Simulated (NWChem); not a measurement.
System: CH$_{7}$AlO; SMILES of its parts O.[CH3][AlH2]

Here is an NWChem input.

```
start job
memory heap 200 mb stack 900 mb global 1100 mb
geometry units angstroms noautoz
  Al     0.588942     0.072350    -0.161074
  H      0.968419    -0.429471    -1.656211
  H      1.624472    -0.324494     1.022502
  C     -0.517878     1.693558     0.045777
  H     -1.364022     1.726835    -0.673087
  H      0.091575     2.605295    -0.139094
  H     -0.938533     1.795616     1.068751
  O     -0.697665    -1.506060     0.214597
  H     -0.702227    -2.098414    -0.563565
  H     -0.334636    -2.039710     0.949340
end
basis spherical
  * library 6-31g*
end
dft
  xc m06-l
  grid fine
  iterations 150
  mulliken
end
task dft gradient
```

Output (shortened):

```
             Northwest Computational Chemistry Package (NWChem) 7.3.0
             --------------------------------------------------------

 CS  symmetry detected

                             Geometry "geometry" -> ""
                             -------------------------

 Output coordinates in angstroms (scale by  1.889725989 to convert to a.u.)

  No.       Tag          Charge          X              Y              Z
 ---- ---------------- ---------- -------------- -------------- --------------
    1 Al                  13.0000     0.64969642     0.12166941     0.00000000
    2 H                    1.0000     1.41079573    -0.26233049    -1.37993879
    3 H                    1.0000     1.41079573    -0.26233049     1.37993879
    4 C                    6.0000    -0.61331745     1.63855740     0.00000000
    5 H                    1.0000    -1.26814156     1.64855361    -0.89718597
    6 H                    1.0000    -0.06036202     2.60350022     0.00000000
    7 H                    1.0000    -1.26814156     1.64855361     0.89718597
    8 O                    8.0000    -0.54476220    -1.56981899     0.00000000
    9 H                    1.0000    -0.31649870    -2.11522065    -0.77901348
   10 H                    1.0000    -0.31649870    -2.11522065     0.77901348

 Effective nuclear repulsion energy (a.u.)     108.4907280842

      Symmetry information
      --------------------

 Group name             Cs
 Group number              2
 Group order               2
 No. of unique centers     7

                                 NWChem DFT Module
                                 -----------------

 Summary of "ao basis" -> "ao basis" (spherical)
 ------------------------------------------------------------------------------
       Tag                 Description            Shells   Functions and Types
 ---------------- ------------------------------  ------  ---------------------
 Al                          6-31g*                  8       18   4s3p1d
 H                           6-31g*                  2        2   2s
 C                           6-31g*                  6       14   3s2p1d
 O                           6-31g*                  6       14   3s2p1d

      Symmetry analysis of basis
      --------------------------

        a'         41
        a"         19

            General Information
            -------------------
          SCF calculation type: DFT
          Wavefunction type:  closed shell.
          No. of atoms     :    10
          No. of electrons :    34
           Alpha electrons :    17
            Beta electrons :    17
          Charge           :     0
          Spin multiplicity:     1
          Use of symmetry is: on ; symmetry adaption is: on
          Maximum number of iterations: 150
          AO basis - number of functions:    60
                     number of shells:    34
          Convergence on energy requested:  1.00D-06
          Convergence on density requested:  1.00D-05
          Convergence on gradient requested:  5.00D-04

              XC Information
              --------------
                        M06-L Method XC Functional
                         M06-L Exchange Functional  1.000
                       M06-L Correlation Potential  1.000

             Grid Information
             ----------------
          Grid used for XC integration:  fine
          Radial quadrature: Mura-Knowles
          Angular quadrature: Lebedev.
          Tag              B.-S. Rad. Rad. Pts. Rad. Cut. Ang. Pts.
          ---              ---------- --------- --------- ---------
          Al                  1.25      123           8.0       770
          H                   0.35       60          12.0       590
          C                   0.70       70          10.0       590
          O                   0.60       70          11.0       590
          Grid pruning is: on
          Number of quadrature shells:   503
          Spatial weights used:  Erf1

      Superposition of Atomic Density Guess
      -------------------------------------

 Sum of atomic energies:        -357.76088486

      Non-variational initial energy
      ------------------------------

 Total energy =    -358.788190
 1-e energy   =    -708.696212
 2-e energy   =     241.417294
 HOMO         =      -0.333019
 LUMO         =       0.028543

      Symmetry analysis of molecular orbitals - initial
      -------------------------------------------------

  Numbering of irreducible representations:

     1 a'          2 a"

  Orbital symmetries:

     1 a'          2 a'          3 a'          4 a'          5 a'
     6 a"          7 a'          8 a'          9 a'         10 a"
    11 a'         12 a'         13 a"         14 a'         15 a'
    16 a"         17 a'         18 a'         19 a'         20 a'
    21 a"         22 a"         23 a'         24 a'         25 a"
    26 a'         27 a'

     ---------------------------------------------
      Total Density - Mulliken Population Analysis
     ---------------------------------------------

    Atom       Charge   Shell Charges
 -----------   ------   -------------------------------------------------------
    1 Al  13    12.38   2.00  2.00  5.97  0.84  0.94  0.25  0.24  0.13
    2 H    1     1.21   0.48  0.73
    3 H    1     1.21   0.48  0.73
    4 C    6     7.13   2.00  0.73  2.13  0.75  1.51  0.02
    5 H    1     0.75   0.45  0.30
    6 H    1     0.75   0.45  0.30
    7 H    1     0.75   0.45  0.30
    8 O    8     8.95   2.00  0.91  3.05  0.92  2.07  0.01
    9 H    1     0.43   0.34  0.09
   10 H    1     0.43   0.34  0.09

   convergence    iter        energy       DeltaE   RMS-Dens  Diis-err
 ---------------- ----- ----------------- --------- --------- ---------
 d= 0,ls=0.0,diis     1   -359.8895187846 -4.68D+02  1.05D-02  3.28D-01
 d= 0,ls=0.0,diis     2   -359.9029625116 -1.34D-02  6.01D-03  2.59D-01
 d= 0,ls=0.0,diis     3   -359.9249298198 -2.20D-02  2.10D-03  3.60D-02
 d= 0,ls=0.0,diis     4   -359.9289070129 -3.98D-03  7.23D-04  7.99D-04
 d= 0,ls=0.0,diis     5   -359.9290196833 -1.13D-04  2.56D-04  2.51D-04
  Resetting Diis
 d= 0,ls=0.0,diis     6   -359.9290456749 -2.60D-05  9.43D-05  4.25D-05
 d= 0,ls=0.0,diis     7   -359.9290514017 -5.73D-06  2.53D-05  7.25D-07
 d= 0,ls=0.0,diis     8   -359.9290514547 -5.30D-08  1.10D-05  4.91D-07
 d= 0,ls=0.0,diis     9   -359.9290515260 -7.13D-08  1.80D-06  3.26D-08

         Total DFT energy =     -359.929051525977
      One electron energy =     -712.106003187159
           Coulomb energy =      278.961622964306
    Exchange-Corr. energy =      -35.275399387283
 Nuclear repulsion energy =      108.490728084159

 Numeric. integr. density =       34.000002264837

                  Occupations of the irreducible representations
                  ----------------------------------------------

                     irrep           alpha         beta
                     --------     --------     --------
                     a'               13.0         13.0
                     a"                4.0          4.0

                       DFT Final Molecular Orbital Analysis
                       ------------------------------------

 Vector   15  Occ=2.000000D+00  E=-3.099868D-01  Symmetry=a'
              MO Center=  5.4D-01,  3.9D-02, -3.3D-14, r^2= 3.6D+00
   Bfn.  Coefficient  Atom+Function         Bfn.  Coefficient  Atom+Function
  ----- ------------  ---------------      ----- ------------  ---------------
     6      0.355358   1 Al s                45     -0.264711   8 O  px
    49     -0.209077   8 O  px               26     -0.204115   4 C  py
    20      0.181268   2 H  s                22      0.181268   3 H  s
     2     -0.179687   1 Al s                46     -0.152760   8 O  py
    19      0.148729   2 H  s                21      0.148729   3 H  s

 Vector   16  Occ=2.000000D+00  E=-2.396684D-01  Symmetry=a"
              MO Center=  1.2D+00, -1.4D-01,  1.4D-14, r^2= 2.8D+00
   Bfn.  Coefficient  Atom+Function         Bfn.  Coefficient  Atom+Function
  ----- ------------  ---------------      ----- ------------  ---------------
     9      0.323780   1 Al pz               20     -0.321562   2 H  s
    22      0.321562   3 H  s                19     -0.227750   2 H  s
    21      0.227750   3 H  s                 5     -0.144399   1 Al pz
    13      0.071002   1 Al pz               17     -0.070425   1 Al d  1
    27     -0.069004   4 C  pz               38      0.057173   5 H  s

 Vector   17  Occ=2.000000D+00  E=-2.215967D-01  Symmetry=a'
              MO Center=  1.3D-02,  9.5D-01,  4.8D-14, r^2= 2.8D+00
   Bfn.  Coefficient  Atom+Function         Bfn.  Coefficient  Atom+Function
  ----- ------------  ---------------      ----- ------------  ---------------
    26      0.322813   4 C  py               25     -0.259274   4 C  px
     7      0.228141   1 Al px               30      0.227918   4 C  py
     8     -0.204403   1 Al py               29     -0.177590   4 C  px
    20      0.162119   2 H  s                22      0.162119   3 H  s
    28     -0.152856   4 C  s                19      0.112399   2 H  s

 Vector   18  Occ=0.000000D+00  E=-1.003608D-02  Symmetry=a'
              MO Center=  1.2D-01, -1.2D+00,  2.9D-14, r^2= 4.9D+00
   Bfn.  Coefficient  Atom+Function         Bfn.  Coefficient  Atom+Function
  ----- ------------  ---------------      ----- ------------  ---------------
    48      0.828931   8 O  s                12      0.482197   1 Al py
    58     -0.464558   9 H  s                60     -0.464558  10 H  s
    11      0.310831   1 Al px               10     -0.231643   1 Al s
    44      0.200825   8 O  s                 7      0.199028   1 Al px
    40     -0.177620   6 H  s                50     -0.154346   8 O  py

 Vector   19  Occ=0.000000D+00  E= 6.023960D-02  Symmetry=a'
              MO Center=  4.9D-01,  6.2D-01,  3.2D-14, r^2= 6.2D+00
   Bfn.  Coefficient  Atom+Function         Bfn.  Coefficient  Atom+Function
  ----- ------------  ---------------      ----- ------------  ---------------
    28     -0.964320   4 C  s                12      0.936546   1 Al py
    10      0.691892   1 Al s                58      0.428838   9 H  s
    60      0.428838  10 H  s                48     -0.388508   8 O  s
    11     -0.350084   1 Al px                8      0.207448   1 Al py
    24     -0.154263   4 C  s                50      0.152562   8 O  py

 Vector   20  Occ=0.000000D+00  E= 7.546045D-02  Symmetry=a'
              MO Center=  1.0D+00, -4.2D-01,  8.5D-14, r^2= 6.1D+00
   Bfn.  Coefficient  Atom+Function         Bfn.  Coefficient  Atom+Function
  ----- ------------  ---------------      ----- ------------  ---------------
    11      1.057565   1 Al px               20     -0.460979   2 H  s
    22     -0.460979   3 H  s                58      0.425970   9 H  s
    60      0.425970  10 H  s                28      0.353346   4 C  s
    48     -0.310897   8 O  s                50      0.305313   8 O  py
    10      0.273659   1 Al s                 7      0.255953   1 Al px

     ---------------------------------------------
      Total Density - Mulliken Population Analysis
     ---------------------------------------------

    Atom       Charge   Shell Charges
 -----------   ------   -------------------------------------------------------
    1 Al  13    12.41   2.00  2.00  5.97  0.78  1.17  0.16  0.18  0.16
    2 H    1     1.21   0.48  0.74
    3 H    1     1.21   0.48  0.74
    4 C    6     6.81   2.00  0.66  2.05  0.75  1.34  0.02
    5 H    1     0.84   0.52  0.32
    6 H    1     0.83   0.52  0.32
    7 H    1     0.84   0.52  0.32
    8 O    8     8.81   2.00  0.92  2.91  0.98  1.98  0.02
    9 H    1     0.51   0.46  0.06
   10 H    1     0.51   0.46  0.06

     -------------------------------------------
      Total Density - Lowdin Population Analysis
     -------------------------------------------

    Atom       Charge   Shell Charges
 -----------   ------   -------------------------------------------------------
    1 Al  13    12.80   2.00  1.98  5.89  0.58  1.21  0.34  0.52  0.28
    2 H    1     1.13   0.48  0.65
    3 H    1     1.13   0.48  0.65
    4 C    6     6.64   1.99  0.57  1.87  0.49  1.69  0.03
    5 H    1     0.86   0.49  0.37
    6 H    1     0.85   0.48  0.37
    7 H    1     0.86   0.49  0.37
    8 O    8     8.46   1.99  0.89  2.78  0.71  2.06  0.03
    9 H    1     0.63   0.43  0.20
   10 H    1     0.63   0.43  0.20

     Multipole analysis of the density
     ---------------------------------

     L   x y z        total         alpha         beta         nuclear
     -   - - -        -----         -----         ----         -------
     0   0 0 0     -0.000000    -17.000000    -17.000000     34.000000

     1   1 0 0     -0.585015     -0.292508     -0.292508     -0.000000
     1   0 1 0     -1.588160     -0.794080     -0.794080      0.000000
     1   0 0 1      0.000000      0.000000      0.000000      0.000000

     2   2 0 0    -24.046267    -43.304744    -43.304744     62.563222
     2   1 1 0      1.919719      4.352899      4.352899     -6.786079
     2   1 0 1      0.000000      0.000000      0.000000      0.000000
     2   0 2 0    -13.450410   -109.064664   -109.064664    204.678919
     2   0 1 1      0.000000      0.000000      0.000000      0.000000
     2   0 0 2    -21.911095    -22.797324    -22.797324     23.683554

            General Information
            -------------------
          SCF calculation type: DFT
          Wavefunction type:  closed shell.
          No. of atoms     :    10
          No. of electrons :    34
           Alpha electrons :    17
            Beta electrons :    17
          Charge           :     0
          Spin multiplicity:     1
          Use of symmetry is: on ; symmetry adaption is: on
          Maximum number of iterations: 150
          AO basis - number of functions:    60
                     number of shells:    34
          Convergence on energy requested:  1.00D-06
          Convergence on density requested:  1.00D-05
          Convergence on gradient requested:  5.00D-04

              XC Information
              --------------
                        M06-L Method XC Functional
                         M06-L Exchange Functional  1.000
                       M06-L Correlation Potential  1.000

[...]

                         DFT ENERGY GRADIENTS

    atom               coordinates                        gradient
                 x          y          z           x          y          z
   1 Al      1.227748   0.229922   0.000000   -0.001496  -0.001041   0.000000
   2 H       2.666017  -0.495733  -2.607706    0.001835  -0.000666  -0.003263
   3 H       2.666017  -0.495733   2.607706    0.001835  -0.000666   0.003263
   4 C      -1.159002   3.096425   0.000000    0.001389  -0.002398   0.000000
   5 H      -2.396440   3.115315  -1.695436   -0.004445  -0.000724  -0.007406
   6 H      -0.114068   4.919902   0.000000    0.005391   0.006825   0.000000
   7 H      -2.396440   3.115315   1.695436   -0.004445  -0.000724   0.007406
   8 O      -1.029451  -2.966528   0.000000   -0.003758   0.008396   0.000000
   9 H      -0.598096  -3.997187  -1.472122    0.001847  -0.004501  -0.005646
  10 H      -0.598096  -3.997187   1.472122    0.001847  -0.004501   0.005646
```

Level: M06-L/6-31G* (spherical d). All runs use the structure optimised with PBE-D3(BJ)/def2-SVP.
